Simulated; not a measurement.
Reactions of F2GeH2Se, SMILES `[F][GeH]([F])[SeH]`.

Calculated with an electronic-structure code (gas phase, PBE0-D4/def2-TZVP geometries, no zero-point term in ΔE). CCSD(T)/CBS is the MP2 limit (def2-TZVPP, def2-QZVPP) plus CCSD(T) − MP2 in def2-TZVPP, frozen cores. This one scheme is used for every species. Functionals use def2-TZVPP. B3LYP here is the variant with VWN-RPA as its local correlation; programs differ in this. def2 core potentials past Kr. For Ge, Se, Sn outer-core shells are correlated without core-valence functions, which leaves a few kJ/mol of doubt a bond. Scalar relativity is left out up to krypton. Each species was taken in one conformer, which may not be the lowest.

```csv
reaction,B3LYP-D4 (kJ/mol),PBE0-D4 (kJ/mol),ωB97X-V (kJ/mol),CCSD(T)/CBS(def2) (kJ/mol)
`[F][GeH]([F])[SeH]` + `C=C=C` → `C=C=C[SeH]` + `[F][GeH2][F]`,103,105,103,104
`[F][GeH]([F])[SeH]` + `C[O][GeH]([F])[F]` → `C[O][Ge]([F])([F])[SeH]` + `[F][GeH2][F]`,4,5,4,4
`[F][GeH]([F])[SeH]` + HCl → `[F][GeH]([F])[Cl]` + H₂Se,-14,-13,-18,-13
`[F][GeH]([F])[SeH]` + `C#CC=C` → `C=CC#C[SeH]` + `[F][GeH2][F]`,96,95,96,100
`[F][GeH]([F])[SeH]` + `N[SiH3]` → `N[SiH2][SeH]` + `[F][GeH2][F]`,-10,-14,-12,-14
`[F][GeH]([F])[SeH]` + CH₃SH → `C[S][GeH]([F])[F]` + H₂Se,8,8,7,7
`[F][GeH]([F])[SeH]` + H₂O → `[OH][GeH]([F])[F]` + H₂Se,12,17,5,12
`[F][GeH]([F])[SeH]` + `[Cl][SnH3]` → `[Cl][SnH2][SeH]` + `[F][GeH2][F]`,-21,-19,-18,-27
```

Largest T1 diagnostic: 0.012, for `C#CC=C`.

Wall-clock times of runs on species here (2 to 10 atoms): PBE0-D4/def2-TZVPP single point (19 runs), 0.2 to 5.5 s each on 2 to 4 threads, plus one NVIDIA H100 GPU for one of the runs; PBE0-D4/def2-TZVP vibrational analysis (17 runs), 0.8 s to 3.4 min each on 2 to 4 threads. They ran on various AMD EPYC, Arm Neoverse and Intel Xeon processors (where recorded). Some hosts and some GPUs were shared, so the times are rough. The program was a development build.
